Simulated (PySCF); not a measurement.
Telling isomers of C4H11OPSi2 apart by NMR

Computational details: GFN2-xTB structure, PBE0/pcSseg-1 with gauge-including orbitals, in PySCF 2.14 (equivalent nuclei averaged, one conformer, no relativistic terms, isolated molecule).

Shifts are taken against calculated references (same method and geometry level): $^{1}$H and $^{13}$C against TMS. Splittings of carbon signals by F and P are missing where no couplings were computed. Where no couplings were computed, multiplicities follow the n + 1 count of equivalent neighbours, and m marks all less simple cases (inequivalent or close neighbours, rings, F or P nearby). Shifts are as computed. Against solution values, carbons near 30 ppm lie about +3 ppm off and those near 130 ppm about +5 ppm. Of 1309 compounds with measured shifts, 239 miss one by over three times the rms of a fit or turn the order of signals round; such compounds aren't used in these exercises.

(1) Tabulate the signals of `CC(=O)/C=C/[Si@H]([SiH3])P`, `C=C[SiH2][Si@@](C)(P)C=O` and their relative energies.

(2) What is the quickest way to tell CC(=O)/C=C/[Si@H]([SiH3])P from C=C[SiH2][Si@@](C)(P)C=O?

Results:

(1) 
```tsv
SMILES	carbon types	δC	δH	E rel. (kcal/mol)
CC(=O)/C=C/[Si@H]([SiH3])P	1×C 2×CH 1×CH3	197.5, 150.6, 149.5, 33.7	7.59 (m, 1H), 6.93 (m, 1H), 4.70 (m, 1H), 3.62 (m, 3H), 2.26 (s, 3H), 1.09 (m, 2H)	0.0
C=C[SiH2][Si@@](C)(P)C=O	2×CH 1×CH2 1×CH3	250.7, 144.0, 138.0, -2.9	12.35 (m, 1H), 6.43 (m, 1H), 6.30 (m, 1H), 6.21 (m, 1H), 4.36 (m, 1H), 4.32 (m, 1H), 0.95 (m, 2H), 0.54 (m, 3H)	5.8
```

Energies are electronic energies at PBE0/pcSseg-1 on these geometries, without zero-point or thermal terms, each for the one conformer computed, which needn't be the lowest.

(2) Both give the same number of carbon signals, but DEPT or the intensities differ. The first has a ketone carbonyl carbon (C) at 197.5 ppm, the second a carbonyl carbon (CH) at 250.7 ppm. In the proton spectra the most deshielded non-exchanging signals are 7.59 (m, 1H) and 12.35 (m, 1H).

Timing: of two timed runs behind this (PBE0/pcSseg-1 NMR shielding; inputs of 19 atoms), the shorter needed 78 s of wall time and the longer 90 s, on one thread of Arm Neoverse N1. The hosts were shared with other jobs.
